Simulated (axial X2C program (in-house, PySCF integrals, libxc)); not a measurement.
## Levels of CnH by electron attachment to CnH⁺ (EOM-EA-CCSD)

Calculated with an in-house all-electron X2C program for linear molecules (integrals from PySCF): two-component X2C with atomic mean-field Coulomb and Gaunt terms, Gaussian nuclei, basis Cn dyall-acv3z, H dyall-av3z with contracted cores.

R = 1.650 Å (near the PBE0 minimum at charge 0 of the determinant lowest at the starting distance; the state shown can have its own minimum elsewhere).

Hartree–Fock spinors of CnH⁺ (one of each Kramers pair; a window near the gap, which can cut inner shells):

```tsv
ω	occupied	ε (eV)	character
1/2	yes	-25.79	73% Cn d, 17% H s, 4% Cn s
3/2	yes	-24.30	99% Cn d
1/2	yes	-23.08	60% Cn d, 18% H s, 15% Cn s
3/2	yes	-21.28	96% Cn d
5/2	yes	-20.79	99% Cn d
1/2	yes	-20.62	46% Cn d, 40% Cn s, 7% H p
1/2	no	-7.74	55% Cn p, 16% H s, 10% Cn d
1/2	no	-4.67	74% Cn p, 17% H p, 4% H s
3/2	no	-3.55	84% Cn p, 15% H p
1/2	no	-2.68	51% H s, 38% Cn s, 7% H p
1/2	no	-1.91	86% Cn p, 8% H s, 3% Cn s
1/2	no	-1.63	92% Cn p, 4% Cn d
```

Levels of CnH obtained by attaching an electron to CnH⁺:

| Ω | binding energy (eV) | above lowest (cm⁻¹) | attached spinor | one-particle weight |
| --- | --- | --- | --- | --- |
| 1/2 | 8.563 | 0 | 43% Cn pσ, 17% H sσ, 10% Cn dσ | 0.97 |
| 1/2 | 5.283 | 26458 | 69% Cn pπ, 13% H pπ | 0.97 |
| 3/2 | 4.055 | 36362 | 83% Cn pπ, 16% H pπ | 0.98 |
| 1/2 | 2.931 | 45430 | 47% H sσ, 37% Cn sσ, 8% H pσ | 0.99 |
| 1/2 | 2.056 | 52483 | 78% Cn pσ, 12% H sσ | 0.99 |

(1) Take the first Ω = 1/2 and Ω = 3/2 rows of π character: how far apart are they, and which lies lower?

This point took 17 s on 1 thread of Intel(R) Xeon(R) Processor @ 2.30GHz (shared host).

Reference electrons by ω block (each with its −ω partner): 1/2: 29, 3/2: 17, 5/2: 8, 7/2: 2. 12 electrons of CnH⁺ correlated (inner shells frozen), 92 natural virtual spinors (a truncated set); levels can be off by some tenths of an eV. Roots sought by Ω: (1/2: 5, 3/2: 4, 5/2: 2, 7/2: 1); rows need 60 % one-particle weight and stop where some Ω has no more roots. Missing are any skipped roots, higher Ω and states of a further excitation; these come out far too high here and may in truth be low or lowest. T1 of the reference 0.020 (Lee–Taylor). The reference was not checked to be the lowest state of its species. Number of frozen shells: Cn 6 s, 5 p, 3 d, 2 f; H none.

Results:

(1) E(3/2) − E(1/2) = 36362 − 26458 = 9904 cm⁻¹ at EOM-EA-CCSD: regular, Ω = 1/2 lower. Splittings at this level can be off by ten to twenty per cent.
